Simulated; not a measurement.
Ideal-gas functions of H₆N₂Sn, SMILES `[NH2][SnH2][NH2]` at 400 K and 1 bar, from a frequency run at PBE0-D4/def2-TZVP.

Molar mass 152.77 g/mol, point group C2 (symmetry number 2), electronic degeneracy 1, moments of inertia 51.263, 91.8, 132.176 u Å². Harmonic wavenumbers (cm⁻¹, unscaled): 131, 141, 243, 425, 473, 528, 560, 611, 632, 639, 713, 854, 868, 1564, 1566, 1913, 1916, 3549, 3549, 3646, 3647.

Use S(trans) = R[1.5 ln M + 2.5 ln T − 1.1517]; rotational temperatures θ = 24.2544 K / I; S(rot) = R[ln(√π/σ · √(T³/θAθBθC)) + 1.5]; for each mode x = 1.438777 ν̃/T, S = R[x/(eˣ − 1) − ln(1 − e⁻ˣ)] and H = RT x/(eˣ − 1); 1 cm⁻¹ = 0.0119627 kJ/mol; R = 8.31446 J/(mol·K).

Task: By hand: the entropy, in J/(mol·K).

Result: Translation 177.7. Rotation: θ = 0.4731, 0.2642, 0.1835 K, giving 101.9. Vibration, mode by mode: 14.65, 14.05, 9.69, 5.55, 4.83, 4.13, 3.77, 3.26, 3.07, 3.01, 2.44, 1.64, 1.57, 0.20, 0.20, 0.07, 0.07, 0.00, 0.00, 0.00, 0.00, in all 72.2. Electronic 0.0. Sum 351.8 J/(mol·K).

Task: By hand: H − E and G − E in kJ/mol, counted from the electronic energy.

Result: Zero-point energy ½ × 28168 × 0.0119627 = 168.5; thermal vibration 16.6; translation, rotation and pV give 4 RT = 13.3. H − E = 198.4 kJ/mol, and G − E = 198.4 − 400 × 351.8/1000 = 57.7 kJ/mol.

Vibration gives 21 % of the entropy, 28.7 J/(mol·K) of it from the modes under 150 cm⁻¹: soft modes count most, and the harmonic formula is weakest for them. The sum counts one conformer and one mirror image; others add a mixing term.

Wall-clock times of runs on this molecule (9 atoms): PBE0-D4/def2-TZVP relaxation, 6.5 s; PBE0-D4/def2-TZVP vibrational analysis, 24 s. They ran on 4 threads of AMD EPYC 9R45. The hosts were shared with other jobs. The program was a development build.
